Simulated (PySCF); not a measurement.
A GIAO shielding run with PySCF 2.14.0 with density-fitted response routines (density fitting, scalar relativity only through the core potential, gas phase) on SMILES [O+]#[C-]->[Re+]1234(<-[PH3])(<-[C-]#[O+])<-[cH]5[cH]->1[cH]->2[cH-]->3[cH]->45, C7H8O2PRe:

```
$ OMP_NUM_THREADS=1 python probes_run.py task.json out

{"job": {"kind": "nmr", "xc": "PBE0", "basis": {"default": "pcSseg-1", "Re": "def2-TZVP"}}, "charge": 0, "multiplicity": 1}
Re     0.129948     0.312200    -0.338593
C      0.837320    -0.923715     1.496411
C     -0.587239    -0.999278     1.443544
C     -1.122295     0.304436     1.620918
C     -0.019380     1.210773     1.759545
C      1.183228     0.452184     1.682574
H      1.530987    -1.759632     1.433876
H     -1.168885    -1.912050     1.317917
H     -2.178154     0.566159     1.655312
H     -0.088606     2.283222     1.931987
H      2.192827     0.848407     1.778527
C      1.701013     0.598199    -1.379556
O      2.689356     0.772836    -1.957846
C     -0.726834     1.737509    -1.272210
O     -1.264493     2.631966    -1.774295
P     -0.619784    -1.181795    -1.961324
H     -0.097960    -2.507862    -1.989938
H     -0.456267    -0.895934    -3.344762
H     -1.997560    -1.544194    -2.017465
```

Hardware: 1 thread of an Arm Neoverse V2, shared host. The job also computes population analyses, field gradients, ring-centre shieldings.

Q: How large is the calculation?

A: 96 electrons, 257 basis functions and 1371 auxiliary functions.

Q: How long does it take, and how much memory does it need?

A: 73 s of wall time, with 14 SCF cycles and 5 response iterations; peak memory 1.4 GiB. Times on a shared host scatter by some tens of per cent.

Q: And these other runs on the same molecule and hardware: GIAO shielding at wB97X-D/pcSseg-1 (def2-TZVP on Re)?

A: wB97X-D/pcSseg-1 (def2-TZVP on Re): 257 functions, 77 s.
